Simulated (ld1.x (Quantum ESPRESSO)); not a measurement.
**Building the TM potential for Zn (PBE, fully relativistic).**

ld1.x (Quantum ESPRESSO) 7.5 was run on this input:

```
&input
   title='Zn', zed=30., rel=2, dft='PBE', iswitch=3,
   config='[Ar] 3d10 4s1.75 4p0.25', rel_dist='average',
   nld=5, rlderiv=3.15, eminld=-3.0, emaxld=5.0, deld=0.02
 /
 &inputp
   pseudotype=2, tm=.true., lloc=-1, rcloc=1.80,
   nlcc=.true., rcore=0.75,
   file_pseudopw='Zn.UPF', file_wfcaegen='ae.wfc', file_wfcncgen='nc.wfc', file_beta='beta', file_chi='chi'
 /
3
4S  1  0   1.75   0.00  2.30  2.30  0.0
4P  2  1   0.25   0.00  2.90  2.90  0.0
3D  3  2  10.00   0.00  1.25  1.25  0.0
 &test
   configts(1)='3d10 4s1.75 4p0.25'
 /
```

Command:

```bash
ld1.x < Zn.in > Zn.out
```

The program printed (shortened: banner, matrices, multipoles, cross overlaps and the repeated all-electron block are left out):

```
Program LD1 v.7.5
     --------------------------- All-electron run ----------------------------

     Zn
     dirac relativistic calculation

     atomic number is 30.00
     dft =PBE   lsd =0 sic =0 latt =0  beta=0.20 tr2=1.0E-14
     Exchange-correlation= PBE
                           (   1   4   3   4   0   0   0)
     mesh =1201 r(mesh) =  99.36527 a.u. xmin = -7.00 dx = 0.01250
     1 Ry =  13.60569312 eV, c = 137.03599908

     n l j   nl                  e(Ry)          e(Ha)          e(eV)
     Spin orbit split results
     1 0 0.5 1S 1( 2.00)      -699.9861      -349.9930     -9523.7956
     2 0 0.5 2S 1( 2.00)       -85.1481       -42.5741     -1158.4996
     2 1 0.5 2P 1( 2.00)       -74.9882       -37.4941     -1020.2668
     2 1 1.5 2P 1( 4.00)       -73.2336       -36.6168      -996.3940
     3 0 0.5 3S 1( 2.00)        -9.5411        -4.7705      -129.8128
     3 1 0.5 3P 1( 2.00)        -6.3254        -3.1627       -86.0618
     3 1 1.5 3P 1( 4.00)        -6.1003        -3.0501       -82.9981
     3 2 1.5 3D 1( 4.00)        -0.8058        -0.4029       -10.9634
     3 2 2.5 3D 1( 6.00)        -0.7796        -0.3898       -10.6065
     4 0 0.5 4S 1( 1.75)        -0.4692        -0.2346        -6.3838
     4 1 0.5 4P 1( 0.08)        -0.1069        -0.0534        -1.4543
     4 1 1.5 4P 1( 0.17)        -0.1023        -0.0511        -1.3918
     Averaged results
     1 0     1S 1( 2.00)      -699.9861      -349.9930     -9523.7956
     2 0     2S 1( 2.00)       -85.1481       -42.5741     -1158.4996
     2 1     2P 1( 6.00)       -73.8185       -36.9092     -1004.3516
     3 0     3S 1( 2.00)        -9.5411        -4.7705      -129.8128
     3 1     3P 1( 6.00)        -6.1753        -3.0877       -84.0194
     3 2     3D 1(10.00)        -0.7901        -0.3950       -10.7492
     4 0     4S 1( 1.75)        -0.4692        -0.2346        -6.3838
     4 1     4P 1( 0.25)        -0.1038        -0.0519        -1.4126

     final scf error:  1.6E-15 reached in  33 iterations

     Etot =   -3592.081737 Ry,   -1796.040869 Ha,  -48872.761791 eV

     Ekin =    3658.814773 Ry,    1829.407387 Ha,   49780.711001 eV
     Encl =   -8664.699685 Ry,   -4332.349843 Ha, -117889.244923 eV
     Eh   =    1556.915034 Ry,     778.457517 Ha,   21182.908177 eV
     Exc  =    -143.111860 Ry,     -71.555930 Ha,   -1947.136046 eV

     normalization and overlap integrals

     s(1S/1S) =  1.000000  <r> =   0.0503  <r2> =    0.0034  r(max) =   0.0329
     s(2S/2S) =  1.000000  <r> =   0.2260  <r2> =    0.0603  r(max) =   0.1894
     s(2P/2P) =  1.000000  <r> =   0.1959  <r2> =    0.0472  r(max) =   0.1513
     s(2P/2P) =  1.000000  <r> =   0.1993  <r2> =    0.0487  r(max) =   0.1532
     s(3S/3S) =  1.000000  <r> =   0.6809  <r2> =    0.5361  r(max) =   0.5908
     s(3P/3P) =  1.000000  <r> =   0.7060  <r2> =    0.5894  r(max) =   0.5835
     s(3P/3P) =  1.000000  <r> =   0.7169  <r2> =    0.6077  r(max) =   0.5983
     s(3D/3D) =  1.000000  <r> =   0.9043  <r2> =    1.1104  r(max) =   0.5620
     s(3D/3D) =  1.000000  <r> =   0.9128  <r2> =    1.1336  r(max) =   0.5691
     s(4S/4S) =  1.000000  <r> =   2.6283  <r2> =    8.1187  r(max) =   2.0882
     s(4P/4P) =  1.000000  <r> =   4.2220  <r2> =   22.0558  r(max) =   3.0006
     s(4P/4P) =  1.000000  <r> =   4.3103  <r2> =   22.9884  r(max) =   3.0383

     ------------------------ End of All-electron run ------------------------

     --------------------- Generating NC pseudopotential ---------------------

      Generating local potential from pseudized AE potential:
      Matching radius rcloc =   1.8000

      Local pseudo, rcloc= 1.820 Estimated cut-off energy=     7.41 Ry

      Computing core charge for nlcc:

       r > 0.76 : true rho core
       r < 0.76 : rho core = a sin(br)/r    a=  21.49  b=   3.20

      Integrated core pseudo-charge :   8.19

     Fully relativistic calculation: |psi|^2

     Wfc 4S LC norm =  0.99996144 SC norm =  0.00003736 missing  0.00000120

     Wfc 4P LC norm =  0.99998514 SC norm =  0.00001479 missing  0.00000007

     Wfc 4P LC norm =  0.99998576 SC norm =  0.00001176 missing  0.00000249

     Wfc 3D LC norm =  0.99970412 SC norm =  0.00029588 missing  0.00000001

     Wfc 3D LC norm =  0.99970764 SC norm =  0.00029228 missing  0.00000008

      Wfc   4S  rcut= 2.279  Using Troullier-Martins method

      Wfc   4P  rcut= 2.926  Using Troullier-Martins method

      Wfc   4P  rcut= 2.926  Using Troullier-Martins method

      Wfc   3D  rcut= 1.251  Using Troullier-Martins method

      Wfc   3D  rcut= 1.251  Using Troullier-Martins method

     ------------------- End of pseudopotential generation -------------------

     Computing logarithmic derivative in   3.13482
     Computing logarithmic derivative in   3.13482
     Computing the partial wave expansion
     R is outside the sphere for l=    0 j= 0.50
     R is outside the sphere for l=    1 j= 0.50
     R is outside the sphere for l=    1 j= 1.50
     R is outside the sphere for l=    2 j= 1.50
     R is outside the sphere for l=    2 j= 2.50

     ---------------------- Testing the pseudopotential ----------------------

     Zn
     dirac relativistic calculation

     atomic number is 30.00   valence charge is 12.00
     dft =PBE   lsd =0 sic =0 latt =0  beta=0.20 tr2=1.0E-14
     mesh =1201 r(mesh) =  99.36527 xmin = -7.00 dx = 0.01250

     n l  j  nl             e AE (Ry)       e PS (Ry)    De AE-PS (Ry)
     3 2 1.5 3D   1( 4.00)       -0.80579       -0.80578       -0.00001
     3 2 2.5 3D   1( 6.00)       -0.77956       -0.77958        0.00002
     1 0 0.5 4S   1( 1.75)       -0.46920       -0.46920        0.00000
     2 1 0.5 4P   1( 0.08)       -0.10689       -0.10689       -0.00000
     2 1 1.5 4P   1( 0.17)       -0.10229       -0.10229        0.00000

     eps = 2.1E-15  iter = 25

     Etot =   -3592.081737 Ry,   -1796.040869 Ha,  -48872.761791 eV
     Etotps =  -140.476436 Ry,     -70.238218 Ha,   -1911.279282 eV

     Ekin =     171.474817 Ry,      85.737409 Ha,    2333.033745 eV
     Encl =    -263.719112 Ry,    -131.859556 Ha,   -3588.081305 eV
     Ehrt =     118.221344 Ry,      59.110672 Ha,    1608.483327 eV
     Ecxc =     -41.583344 Ry,     -20.791672 Ha,    -565.770220 eV
     (Ecc =     -16.374082 Ry,      -8.187041 Ha,    -222.780739 eV)
     Epseu=    -124.870142 Ry,     -62.435071 Ha,   -1698.944829 eV

     ---------------------- End of pseudopotential test ----------------------
```

Generation and configuration tests took about 1.8 s on one core of a shared server CPU.

Transferability test of the new file with ld1.x, input:

```
&input
   title='Zn', zed=30., rel=2, dft='PBE', iswitch=2,
   config='[Ar] 3d10 4s1.75 4p0.25', rel_dist='average'
 /
 &test
   file_pseudo='Zn.UPF', nconf=8,
   configts(1)='3d10 4s1.75 4p0.25',
   configts(2)='3d10 4s2 4p0',
   configts(3)='3d10 4s1 4p0',
   configts(4)='3d10 4s0 4p0',
   configts(5)='3d9 4s2 4p0',
   configts(6)='3d8 4s0 4p0',
   configts(7)='3d9 4s0 4p0',
   configts(8)='3d10 4s1.5 4p0'
 /
```

```bash
ld1.x < Zn.test.in > Zn.test.out
```

Pseudopotential blocks of its output, shortened (energy terms left out; the distinct warnings before each block abridged to one line each):

```
     BEWARE! Errors in PS-KS equations
     ---------------------- Testing the pseudopotential ----------------------

     n l  j  nl             e AE (Ry)       e PS (Ry)    De AE-PS (Ry)
     3 2 1.5 3D   1( 4.00)       -0.80579       -0.80578       -0.00001
     3 2 2.5 3D   1( 6.00)       -0.77956       -0.77958        0.00002
     1 0 0.5 4S   1( 1.75)       -0.46920       -0.46920        0.00000
     2 1 0.5 4P   1( 0.08)       -0.10689       -0.10689       -0.00000
     2 1 1.5 4P   1( 0.17)       -0.10229       -0.10229        0.00000

     eps = 6.1E-15  iter = 25

     Etot =   -3592.081737 Ry,   -1796.040869 Ha,  -48872.761791 eV
     Etotps =  -140.476436 Ry,     -70.238218 Ha,   -1911.279278 eV

     ---------------------- End of pseudopotential test ----------------------

          ---------------------- Testing the pseudopotential ----------------------

     n l  j  nl             e AE (Ry)       e PS (Ry)    De AE-PS (Ry)
     3 2 1.5 3D   1( 4.00)       -0.76101       -0.76144        0.00043
     3 2 2.5 3D   1( 6.00)       -0.73481       -0.73526        0.00045
     1 0 0.5 4S   1( 2.00)       -0.43938       -0.43936       -0.00002
     2 1 0.5 4P   1( 0.00)       -0.08496       -0.08495       -0.00001
     2 1 1.5 4P   1( 0.00)       -0.08061       -0.08060       -0.00001

     eps = 2.7E-15  iter = 10

     Etot =   -3592.171991 Ry,   -1796.085996 Ha,  -48873.989757 eV
     Etotps =  -140.566688 Ry,     -70.283344 Ha,   -1912.507220 eV
     dEtot_ae =      -0.090254 Ry
     dEtot_ps =      -0.090252 Ry,   Delta E=      -0.000002 Ry

     ---------------------- End of pseudopotential test ----------------------

          ---------------------- Testing the pseudopotential ----------------------

     n l  j  nl             e AE (Ry)       e PS (Ry)    De AE-PS (Ry)
     3 2 1.5 3D   1( 4.00)       -1.46810       -1.46461       -0.00349
     3 2 2.5 3D   1( 6.00)       -1.44170       -1.43829       -0.00341
     1 0 0.5 4S   1( 1.00)       -1.02872       -1.02959        0.00087
     2 1 0.5 4P   1( 0.00)       -0.57771       -0.57859        0.00088
     2 1 1.5 4P   1( 0.00)       -0.56868       -0.56956        0.00088

     eps = 9.9E-15  iter =  9

     Etot =   -3591.445205 Ry,   -1795.722603 Ha,  -48864.101330 eV
     Etotps =  -139.839633 Ry,     -69.919816 Ha,   -1902.615133 eV
     dEtot_ae =       0.636532 Ry
     dEtot_ps =       0.636803 Ry,   Delta E=      -0.000271 Ry

     ---------------------- End of pseudopotential test ----------------------

          ---------------------- Testing the pseudopotential ----------------------

     n l  j  nl             e AE (Ry)       e PS (Ry)    De AE-PS (Ry)
     3 2 1.5 3D   1( 4.00)       -2.28373       -2.27969       -0.00404
     3 2 2.5 3D   1( 6.00)       -2.25704       -2.25312       -0.00393
     1 0 0.5 4S   1( 0.00)       -1.69247       -1.69784        0.00537  !
     2 1 0.5 4P   1( 0.00)       -1.16002       -1.16594        0.00592  !
     2 1 1.5 4P   1( 0.00)       -1.14627       -1.15222        0.00595  !

     eps = 2.8E-16  iter =  9

     Etot =   -3590.089668 Ry,   -1795.044834 Ha,  -48845.658307 eV
     Etotps =  -138.481476 Ry,     -69.240738 Ha,   -1884.136461 eV
     dEtot_ae =       1.992069 Ry
     dEtot_ps =       1.994960 Ry,   Delta E=      -0.002891 Ry

     ---------------------- End of pseudopotential test ----------------------

          ---------------------- Testing the pseudopotential ----------------------

     n l  j  nl             e AE (Ry)       e PS (Ry)    De AE-PS (Ry)
     3 2 1.5 3D   1( 3.60)       -1.95088       -1.96559        0.01471  !
     3 2 2.5 3D   1( 5.40)       -1.92243       -1.93696        0.01453  !
     1 0 0.5 4S   1( 2.00)       -1.16792       -1.16386       -0.00407
     2 1 0.5 4P   1( 0.00)       -0.66739       -0.66224       -0.00516  !
     2 1 1.5 4P   1( 0.00)       -0.65603       -0.65072       -0.00531  !

     eps = 2.4E-15  iter = 13

     Etot =   -3590.856284 Ry,   -1795.428142 Ha,  -48856.088643 eV
     Etotps =  -139.242707 Ry,     -69.621354 Ha,   -1894.493545 eV
     dEtot_ae =       1.225454 Ry
     dEtot_ps =       1.233729 Ry,   Delta E=      -0.008275 Ry

     ---------------------- End of pseudopotential test ----------------------

          Warning: n=3, l=2 expected 0 nodes, found 1
     ---------------------- Testing the pseudopotential ----------------------

     n l  j  nl             e AE (Ry)       e PS (Ry)    De AE-PS (Ry)
     3 2 1.5 3D   1( 3.20)       -5.40936       -5.52325        0.11390  !
     3 2 2.5 3D   1( 4.80)       -5.37781       -5.49121        0.11340  !
     1 0 0.5 4S   1( 0.00)       -3.64162       -3.76612        0.12450  !
     2 1 0.5 4P   1( 0.00)       -2.90346       -2.96813        0.06467  !
     2 1 1.5 4P   1( 0.00)       -2.87526       -2.94072        0.06547  !

     eps = 4.1E-15  iter =  7

     Etot =   -3582.567318 Ry,   -1791.283659 Ha,  -48743.311522 eV
     Etotps =  -130.868504 Ry,     -65.434252 Ha,   -1780.556699 eV
     dEtot_ae =       9.514419 Ry
     dEtot_ps =       9.607932 Ry,   Delta E=      -0.093513 Ry

     ---------------------- End of pseudopotential test ----------------------

          ---------------------- Testing the pseudopotential ----------------------

     n l  j  nl             e AE (Ry)       e PS (Ry)    De AE-PS (Ry)
     3 2 1.5 3D   1( 3.60)       -3.74477       -3.78535        0.04058  !
     3 2 2.5 3D   1( 5.40)       -3.71572       -3.75611        0.04039  !
     1 0 0.5 4S   1( 0.00)       -2.61335       -2.63812        0.02477  !
     2 1 0.5 4P   1( 0.00)       -1.97212       -1.99005        0.01793  !
     2 1 1.5 4P   1( 0.00)       -1.95132       -1.96913        0.01781  !

     eps = 1.1E-15  iter =  9

     Etot =   -3587.110496 Ry,   -1793.555248 Ha,  -48805.124606 eV
     Etotps =  -135.486828 Ry,     -67.743414 Ha,   -1843.392199 eV
     dEtot_ae =       4.971241 Ry
     dEtot_ps =       4.989608 Ry,   Delta E=      -0.018367 Ry

     ---------------------- End of pseudopotential test ----------------------

          ---------------------- Testing the pseudopotential ----------------------

     n l  j  nl             e AE (Ry)       e PS (Ry)    De AE-PS (Ry)
     3 2 1.5 3D   1( 4.00)       -1.09907       -1.09748       -0.00159
     3 2 2.5 3D   1( 6.00)       -1.07278       -1.07124       -0.00154
     1 0 0.5 4S   1( 1.50)       -0.72318       -0.72337        0.00019
     2 1 0.5 4P   1( 0.00)       -0.31638       -0.31655        0.00017
     2 1 1.5 4P   1( 0.00)       -0.30959       -0.30976        0.00017

     eps = 3.8E-15  iter = 10

     Etot =   -3591.882358 Ry,   -1795.941179 Ha,  -48870.049100 eV
     Etotps =  -140.277027 Ry,     -70.138513 Ha,   -1908.566179 eV
     dEtot_ae =       0.199379 Ry
     dEtot_ps =       0.199409 Ry,   Delta E=      -0.000030 Ry

     ---------------------- End of pseudopotential test ----------------------
```
